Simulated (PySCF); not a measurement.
FThN, singlet: molecular constants

Method: B3LYP in PySCF with Th Stuttgart RSC 1997 with ECP60, N def2-SVP, F def2-SVP; scalar-relativistic core potentials, no spin–orbit coupling; density-fitted integrals.

The structure is a minimum.

Z-matrix (Å, degrees; charge 0 multiplicity 1):
```
Th
N  1 1.8257
F  1 2.1503 2 115.82
```

```
Point group                                                                   : Cs
Bond lengths                                                                  : Th–F 2.150 Å, Th–N 1.826 Å
Bond angles                                                                   : F–Th–N 115.8°
Highest occupied level                                                        : -5.18 eV
Principal polarisabilities                                                    : 41.0, 46.4, 77.9 bohr³
Enthalpy at 298.15 K above 0 K                                                : 12.28 kJ/mol
Zero-point energy                                                             : 9.7 kJ/mol
Principal quadrupole moments (Buckingham, traceless) about the centre of mass : -18.60, 3.92, 14.68 D Å
Rotational constants                                                          : 0.5804, 0.1683, 0.1305 cm⁻¹
Entropy at 298.15 K and 1 bar                                                 : 294.6 J/(mol K)
Rotational symmetry number                                                    : 1
Heat capacity Cp at 298.15 K                                                  : 48.1 J/(mol K)
Lowest empty level                                                            : -2.81 eV
Dipole moment                                                                 : 7.31 D
```

Harmonic modes (masses in u: Th 232.038, N 14.003, F 18.998):
```csv
symmetry,ω (cm⁻¹),IR (km/mol),μ (u),type
a',149,41.6,16.63,bend
a',517,137,20.53,stretch
a',957,92.2,14.76,stretch
```

Charges (e):
```
atom  Mulliken  Löwdin  polar tensor  Mayer order to Th1
 Th1      0.67   -0.04          1.70                   –
  N2     -0.29    0.08         -0.98                3.18
  F3     -0.38   -0.04         -0.72                1.09
```

Mulliken populations on Th1 (electrons outside its core potential): s 4.14, p 12.15, d 12.13, f 0.91.

Formally Th is in oxidation state +4, with 0 electrons left for the f, d and s shells; the Mulliken f population is 0.91.

This need not be the most stable arrangement of these atoms. Spin–orbit coupling, left out here, can matter for elements this heavy.

The final relaxation and frequency run took 94 s on 4 threads of a shared Arm Neoverse N1 host, with 115 basis functions and 16 gradients; the process peaked at 1.4 GiB.
